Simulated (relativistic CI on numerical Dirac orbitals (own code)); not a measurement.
**Calculated levels, Cf46+**

Calculated at this level of theory: Dirac-Coulomb-Breit CI, separate exchange-only KLI orbitals for each configuration, QED by a radiative potential, unscaled Slater integrals (own radial code, finite nucleus).

Configurations in the expansion (outside the closed core [Ar] 3d10 4p6 4d10): 4s2 4f6, 4s2 4f5 5s, 4s2 4f5 5p, 4s 4f7, 4s2 4f5 6s. Levels of other configurations are missing.

The lowest level is 4s2 4f6 3P_0, with 42 % of that term; Hund's rules for 4s2 4f6 give 7F with J = 0, of which the calculation keeps J, while another term leads.

```
No.  Configuration  Term   J   E (eV)   %  Next component (%)  Lifetime (s)
  1        4s2 4f6    3P   0   0.0000  42               40 5D              
  2        4s2 4f6    5D   1  14.9724  53               29 7F      1.42e-05
  3        4s2 4f6    7F   2  22.4499  32               27 5D      1.14e-04
  4        4s2 4f6    3H   6  23.5284  20               19 3K              
  5        4s2 4f6    7F   3  25.8917  24               14 3F      1.30e-03
  6        4s2 4f6    7F   4  28.2225  18               17 5G      4.87e-03
  7        4s2 4f6    5G   5  28.8027  18               15 3H      1.15e-03
  8        4s2 4f6    7F   0  33.1880  58               23 3P      4.72e-06
  9        4s2 4f6    7F   2  35.6204  22               20 5D      7.36e-06
 10        4s2 4f6    5G   6  37.5882  27               23 5L      1.57e-05
 11        4s2 4f6    7F   3  38.4883  36               22 3G      1.41e-05
 12        4s2 4f6    7F   1  40.0480  34               21 3P      9.69e-06
 13        4s2 4f6    7F   4  40.7746  35               23 3H      1.88e-05
 14        4s2 4f6    5L   7  41.0166  31               28 3K      1.93e-05
 15        4s2 4f6    7F   5  41.5853  30               22 3I      1.87e-05
 16        4s2 4f6    3M  10  43.3198  33               22 1N              
 17        4s2 4f6    3H   5  43.6110  20               18 3I      1.63e-05
 18        4s2 4f6    5D   2  43.7212  30               18 5F      2.24e-05
 19        4s2 4f6    3K   8  44.3378  23               21 1L      3.29e-03
 20        4s2 4f6    3F   3  45.3200  21               16 5G      4.85e-05
 21        4s2 4f6    5H   4  45.5528  23               14 3F      5.40e-05
 22        4s2 4f6    5G   2  46.2215  29               19 3P      8.94e-06
 23        4s2 4f6    3M   9  46.6524  28               21 5L      3.43e-03
 24        4s2 4f6    3H   6  46.8038  16               14 5H      1.10e-04
 25        4s2 4f6    3G   4  47.5648  23               17 5H      4.80e-05
 26        4s2 4f6    3H   5  48.2189  26               20 5I      2.74e-05
 27        4s2 4f6    5G   3  48.2740  20               17 5H      9.80e-06
 28        4s2 4f6    3I   6  48.7025  25               21 3H      2.85e-05
 29        4s2 4f6    3K   7  49.1835  25               18 3L      1.99e-04
 30        4s2 4f6    5I   6  49.7137  19               17 3I      4.63e-05
 31        4s2 4f6    3L   8  49.7238  27               22 5K      5.88e-04
 32        4s2 4f6    3H   4  50.9151  25               20 3G      1.37e-05
 33        4s2 4f6    5D   0  52.3733  64               20 3P      1.65e-05
 34        4s2 4f6    3I   7  52.6140  21               19 5H      1.47e-04
 35        4s2 4f6    3H   5  52.9484  23               16 3I      3.94e-05
 36        4s2 4f6    5G   2  53.4054  33               20 3F      4.87e-05
 37        4s2 4f6    3F   3  53.6294  17               17 3G      2.34e-05
 38        4s2 4f6    3K   8  55.1422  36               28 5I      1.35e-04
 39        4s2 4f6    3F   4  55.4496  30               13 5D      1.46e-05
 40        4s2 4f6    7F   6  55.9630  23               18 3I      7.40e-06
 41        4s2 4f6    3D   1  56.2730  27               27 7F      3.86e-06
 42        4s2 4f6    3F   3  56.8206  26               19 5F      5.68e-06
 43        4s2 4f6    3F   4  57.0932  30               15 5D      2.23e-05
 44        4s2 4f6    3G   5  57.4743  28               18 5F      2.70e-05
 45        4s2 4f6    3K   6  58.6541  22               17 3H      3.04e-05
```

Energies count from the lowest computed level; lifetimes are radiative, by E1, M1, E2, M2 decay to levels of this space only; some are left blank where a channel outside the calculation adds to the decay or the decay crosses a small, uncertain gap.

The mean weight of the leading LS term, summed over parents, in these 45 levels is 28 %, and that of the leading jj configuration (from the same eigenvectors) 82 %, so jj coupling describes them better and the LS labels are nominal.

At this charge energies of transitions that change n are usually good to better than 1 %, and those within a shell (Δn = 0) to a few per cent.

LS names give the leading component of a level, which can be under half, so a name can repeat, a term be missing and a line seem to break the LS rules.

The run behind this took 1.4 s (wall time) on one thread (processor not recorded).
